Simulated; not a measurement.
Reaction (formal exchange of groups at the Al–H bond): `C[O][AlH][F]` + `CC(C)C(C)S` → `C[O][Al]([CH3])[F]` + `CC(C)CS`

Calculated with an electronic-structure code (gas phase, PBE0-D4/def2-TZVP geometries, no zero-point term in ΔE). CBS: MP2 limit from def2 TZ/QZ plus the TZ coupled-cluster correction, frozen cores. Functionals use def2-TZVPP. B3LYP here is the variant with VWN-RPA as its local correlation; programs differ in this. Each species was taken in one conformer, which may not be the lowest.

```
             level  ΔE (kJ/mol)  difference from CCSD(T)/CBS
            PBE-D4        -51.2                         -5.8
         r2SCAN-D4        -53.0                         -7.6
           PBE0-D4        -50.2                         -4.8
          B3LYP-D4        -50.6                         -5.2
           ωB97X-V        -46.3                         -0.9
           ωB97M-V        -48.9                         -3.5
            r2SCAN        -54.4                         -9.0
              PBE0        -54.5                         -9.1
             B3LYP        -58.4                        -13.0
     HF/def2-TZVPP        -52.7                         -7.3
    MP2/def2-TZVPP        -43.0                          2.4
SCS-MP2/def2-TZVPP        -43.0                          2.4
     HF/def2-QZVPP        -52.5                         -7.1
    MP2/def2-QZVPP        -43.2                          2.2
SCS-MP2/def2-QZVPP        -43.5                          1.9
    CCSD/CBS(def2)        -47.2                         -1.8
       CCSD(T)/CBS        -45.4                            0
```

Largest T1 diagnostic among the species: 0.013.

The D4 term adds +7.8 kJ/mol with B3LYP and +4.3 kJ/mol with PBE0; it sums over pairs of atoms, weighted by their polarisabilities, and B3LYP, whose exchange is more repulsive, gets the larger term. In def2-TZVPP, CCSD(T) changes the Hartree–Fock value by +7.9 kJ/mol (the triples alone add +1.8 kJ/mol) and MP2 changes it by +9.8 kJ/mol.

CCSD(T)/CBS has its own doubt, a few kJ/mol and more with outer-core shells, so smaller differences from it don't rank the levels.

Wall-clock times of runs on species here (8 to 18 atoms): B3LYP-D4/def2-TZVPP single point (4 runs), 3 to 12 s each on 2 to 4 threads, plus one NVIDIA H100 GPU for 2 of the runs; r2SCAN-D4/def2-TZVPP single point (4 runs), 3.4 to 19 s each on 2 to 4 threads, plus one NVIDIA H100 GPU for 2 of the runs; MP2/def2-QZVPP single point (4 runs), 11 to 25 s each on 2 to 4 threads, plus one NVIDIA H100 GPU for 2 of the runs; PBE0-D4/def2-TZVP vibrational analysis (2 runs), 1.7 to 2.5 min each on 2 to 4 threads. They ran on AMD EPYC 7R13 or Arm Neoverse V2 (where recorded). Some hosts and some GPUs were shared with other jobs. The program was a development build.
